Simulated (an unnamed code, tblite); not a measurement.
Spin states of trans-Fe(MeOH)2(hfac)2 (C12H10F12FeO6), formally d⁶, each relaxed with PBE-D4/def2-SVP in the unnamed code. Electronic energies in the gas phase.

The xTB rows come from tblite. B3LYP takes the VWN-RPA correlation. Correlated methods freeze 35 core orbitals; core or outer-core shells of Fe are correlated, in sets that lack core-valence functions. Single mean-field runs in def2-SVP are fitted with def2-universal-jkfit. The name describes the quintet; other states may take another shape.

Triplet geometry (C2 within 0.1 Å):

| atom | x (Å) | y (Å) | z (Å) |
| --- | --- | --- | --- |
| Fe1 | 0.058 | 0.020 | -0.003 |
| O2 | -0.239 | 0.716 | -2.109 |
| C3 | -0.862 | 1.984 | -2.341 |
| H4 | -0.654 | 0.033 | -2.668 |
| H5 | -0.806 | 2.262 | -3.415 |
| H6 | -0.296 | 2.726 | -1.748 |
| H7 | -1.919 | 2.005 | -2.000 |
| O8 | 0.387 | -0.662 | 2.100 |
| C9 | 0.710 | -2.036 | 2.344 |
| H10 | -0.327 | -0.375 | 2.700 |
| H11 | 0.992 | -2.194 | 3.406 |
| H12 | 1.578 | -2.274 | 1.702 |
| H13 | -0.120 | -2.720 | 2.068 |
| O14 | 0.833 | 1.717 | 0.360 |
| C15 | 2.077 | 1.985 | 0.233 |
| C16 | 2.393 | 3.467 | 0.472 |
| F17 | 1.982 | 3.856 | 1.694 |
| F18 | 1.745 | 4.227 | -0.444 |
| F19 | 3.713 | 3.735 | 0.369 |
| C20 | 3.111 | 1.096 | -0.105 |
| C21 | 2.843 | -0.251 | -0.400 |
| C22 | 4.003 | -1.213 | -0.689 |
| F23 | 4.029 | -2.193 | 0.247 |
| F24 | 5.203 | -0.594 | -0.669 |
| F25 | 3.854 | -1.797 | -1.893 |
| O26 | 1.701 | -0.824 | -0.447 |
| H27 | 4.143 | 1.460 | -0.141 |
| O28 | -0.729 | -1.660 | -0.430 |
| C29 | -1.973 | -1.935 | -0.290 |
| C30 | -2.298 | -3.408 | -0.564 |
| F31 | -1.713 | -4.191 | 0.376 |
| F32 | -1.828 | -3.789 | -1.767 |
| F33 | -3.626 | -3.655 | -0.535 |
| C34 | -2.999 | -1.057 | 0.100 |
| C35 | -2.728 | 0.278 | 0.448 |
| C36 | -3.886 | 1.226 | 0.778 |
| F37 | -3.967 | 2.200 | -0.162 |
| F38 | -3.696 | 1.821 | 1.971 |
| F39 | -5.078 | 0.590 | 0.812 |
| O40 | -1.580 | 0.846 | 0.505 |
| H41 | -4.032 | -1.421 | 0.134 |

Quintet geometry:

```
atom    x (Å)    y (Å)    z (Å)
 Fe1  -0.2567  -0.1940  -0.1238
  O2  -2.0424  -1.1280  -0.9293
  C3  -2.0582  -1.4483  -2.3274
  H4  -2.7980  -0.5500  -0.7082
  H5  -2.9912  -1.9863  -2.5961
  H6  -1.1911  -2.1093  -2.5084
  H7  -1.9455  -0.5401  -2.9569
  O8   1.4966   0.9089   0.6190
  C9   1.5179   1.4971   1.9250
 H10   1.9102   1.5068  -0.0345
 H11   2.5520   1.7814   2.2115
 H12   1.1501   0.7246   2.6249
 H13   0.8529   2.3841   1.9948
 O14   0.8164  -1.6618  -0.9580
 C15   1.1999  -2.7469  -0.4128
 C16   1.8473  -3.7334  -1.3992
 F17   2.9039  -3.1695  -2.0155
 F18   0.9461  -4.0761  -2.3527
 F19   2.2673  -4.8693  -0.8016
 C20   1.0694  -3.1075   0.9420
 C21   0.3879  -2.2845   1.8589
 C22   0.3277  -2.6918   3.3408
 F23   0.9073  -1.7291   4.0998
 F24   0.9699  -3.8544   3.5883
 F25  -0.9501  -2.8242   3.7484
 O26  -0.2139  -1.1906   1.6073
 H27   1.4950  -4.0557   1.2873
 O28  -1.5256   1.2286   0.5913
 C29  -1.5360   2.4622   0.2697
 C30  -2.2712   3.3697   1.2709
 F31  -1.5594   3.4493   2.4236
 F32  -3.4842   2.8700   1.5699
 F33  -2.4369   4.6273   0.8052
 C34  -0.8747   3.0538  -0.8235
 C35  -0.0981   2.2819  -1.7114
 C36   0.8766   3.0013  -2.6543
 F37   0.9171   2.4364  -3.8685
 F38   2.1294   2.8999  -2.1072
 F39   0.6061   4.3140  -2.8006
 O40  -0.0026   1.0120  -1.7401
 H41  -0.9110   4.1418  -0.9482
```

Run but left out: HF/STO-3G, HF/def2-SVP, MP2/def2-SVP (triplet: ⟨S²⟩ 2.34 to 4.03, where a pure state has 2.00).

The singlet was relaxed too but is left out (at the level of its geometry, restricted singlet, unstable towards broken spin symmetry); at PBE0-D4/def2-SVP it lies 1.18 eV above the lowest shown.

```tsv
level	quintet − triplet (kJ/mol)	lowest of these	remarks
GFN1-xTB	151.6	triplet	–
BLYP-D4/def2-SVP	-11.5	quintet	–
r2SCAN-D4/def2-SVP	-60.4	quintet	spin-contaminated (⟨S²⟩ 2.15) (triplet), spin-contaminated (⟨S²⟩ 6.13) (quintet)
r2SCAN0-D4/def2-SVP	-116.8	quintet	spin-contaminated (⟨S²⟩ 2.22) (triplet)
RPA@PBE/def2-SVP	-73.3	quintet	–
```

(1) Estimate the rows for GFN2-xTB, PBE-D4/def2-SVP, B3LYP-D4/def2-SVP, PBE0-D4/def2-SVP.

(2) How do the metal–ligand distances follow the spin state?

Answers

(1) 
```json
{"level": "GFN2-xTB", "quintet − triplet (kJ/mol)": "147.9", "lowest of these": "triplet"}
{"level": "PBE-D4/def2-SVP", "quintet − triplet (kJ/mol)": "-18.0", "lowest of these": "quintet"}
{"level": "B3LYP-D4/def2-SVP", "quintet − triplet (kJ/mol)": "-63.2", "lowest of these": "quintet"}
{"level": "PBE0-D4/def2-SVP", "quintet − triplet (kJ/mol)": "-88.1", "lowest of these": "quintet"}
```

The xTB methods have no term that favours high spin, so they put low spin too low.

(2) 
```tsv
state	donor atoms	mean metal–ligand distance (Å)	range (Å)	Mulliken spin on the metal (PBE0)
triplet	6	2.013	1.90–2.24	2.14
quintet	6	2.073	2.00–2.20	3.88
```

⟨S²⟩ at PBE0-D4/def2-SVP: triplet 2.07 (pure 2.00), quintet 6.05 (pure 6.00).

Timing (inputs of 41 atoms), wall time on AMD EPYC 7R13: r2SCAN-D4/def2-SVP single point in the unnamed code (2 runs), 15 to 18 s each on one NVIDIA H100 GPU, with 2 threads; PBE-D4/def2-SVP single point in the unnamed code (2 runs), 18 s each on one NVIDIA H100 GPU, with 2 threads; B3LYP-D4/def2-SVP single point in the unnamed code (2 runs), 18 to 23 s each on one NVIDIA H100 GPU, with 2 threads; r2SCAN0-D4/def2-SVP single point in the unnamed code (2 runs), 25 to 37 s each on one NVIDIA H100 GPU, with 2 threads; PBE-D4/def2-SVP relaxation in the unnamed code (2 runs), 3.1 to 3.4 min each on one NVIDIA H100 GPU, with 2 threads. The hosts and some GPUs were shared with other jobs. The unnamed code was a development build.
